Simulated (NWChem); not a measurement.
```csv
,SMILES,formula,geometry optimised at
A,C=CB(O)O,C2H5BO2,PBE0/def2-SVP
B,CB1OCO1,C2H5BO2,PBE0/def2-SVP
C,CC(C)=CF,C4H7F,B3LYP/6-31G* (spherical d)
D,BOC(C)=O,C2H5BO2,PBE0/def2-SVP
```

Question: Rank by dipole moment, lowest first, as NWChem gives it at r2SCAN/def2-TZVP. Flexible species stand in one conformer each, which need not be the lowest.

Answer: B (0.17 D), A (1.26 D), C (1.63 D), D (2.34 D)
